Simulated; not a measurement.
Q: The mean radii <r> (bohr) of the occupied orbitals of an atom or ion are listed with their occupations. All-electron calculation, non-relativistic Kohn-Sham, TPSS, spin-polarised, spherical densities, point nucleus; meta-GGA in the generalised Kohn-Sham scheme. Program: a radial shooting solver on a logarithmic mesh with Libxc functionals.

| orbital | occ. | <r> |
|---|---|---|
| 1s down | 1 | 0.01425 |
| 1s up | 1 | 0.01425 |
| 2s up | 1 | 0.05932 |
| 2s down | 1 | 0.05932 |
| 2p up | 3 | 0.04995 |
| 2p down | 3 | 0.04995 |
| 3s up | 1 | 0.1461 |
| 3s down | 1 | 0.1461 |
| 3p up | 3 | 0.1381 |
| 3p down | 3 | 0.1381 |
| 3d up | 5 | 0.1190 |
| 3d down | 5 | 0.1190 |
| 4s up | 1 | 0.3039 |
| 4s down | 1 | 0.3039 |
| 4p up | 3 | 0.3014 |
| 4p down | 3 | 0.3013 |
| 4d up | 5 | 0.2933 |
| 4d down | 5 | 0.2933 |
| 4f up | 7 | 0.2727 |
| 4f down | 7 | 0.2727 |
| 5s up | 1 | 0.6046 |
| 5s down | 1 | 0.6047 |
| 5p up | 3 | 0.6222 |
| 5p down | 3 | 0.6223 |
| 5d up | 5 | 0.6669 |
| 5d down | 5 | 0.6667 |
| 6s up | 1 | 1.334 |
| 6s down | 1 | 1.325 |
| 5f up | 7 | 0.8167 |
| 5f down | 7 | 0.8130 |
| 6p up | 3 | 1.471 |
| 6p down | 3 | 1.461 |
| 6d up | 3 | 2.009 |
| 7s up | 1 | 3.359 |
| 7s down | 1 | 3.488 |

Name the element and its charge. Open shells, if any, are filled with parallel spins first.

A: Z = 106, seaborgium, charge +1: Sg+ in [Rn] 5f14 6d3 7s2. The 1s radius gives Z: for a bare nucleus <r> = 1.5/Z, 0.01415 bohr for Z = 106, and screening makes it slightly larger (0.01425 here). The occupations add up to 105, and the charge is Z minus that.

The calculation behind this took 0.24 s on one thread (processor not recorded).
